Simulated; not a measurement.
Basis-set extrapolation for CH2BCl2F, SMILES `FB(Cl)CCl` (PBE0-D4/def2-TZVP geometry, frozen core). Multiplicity 1, RHF reference.

|  | def2-TZVPP | def2-QZVPP |
| --- | --- | --- |
| HF | -1082.358994 | -1082.391503 |
| MP2 correlation | -0.887963 | -0.968356 |
| CCSD(T) correlation | -0.968283 | not run |

Energies in hartree. Use E(X) = E(∞) + A·exp(−7.88·√X) for Hartree–Fock and E(X) = E(∞) + B·X^(−2.97) for correlation, with X = 3 and 4, and add CCSD(T) minus MP2 of the smaller set to the MP2 limit.

Problem. What is the CCSD(T) energy at the basis-set limit?

Solution. HF limit: -1082.391503 + (-0.032509) × 0.13774 = -1082.39598. MP2 limit: -0.968356 + (-0.080393) × 0.74074 = -1.02791. Higher-order term: -0.968283 − (-0.887963) = -0.08032. Total: -1083.50421 hartree, 111.0 kcal/mol below CCSD(T)/def2-TZVPP.

Wall-clock times of runs on this molecule (7 atoms): PBE0-D4/def2-TZVPP single point, 8.1 s; PBE0-D4/def2-TZVP vibrational analysis, 2.5 min. They ran on 2 threads of Arm Neoverse V1. The hosts were shared, and the program was a development build.
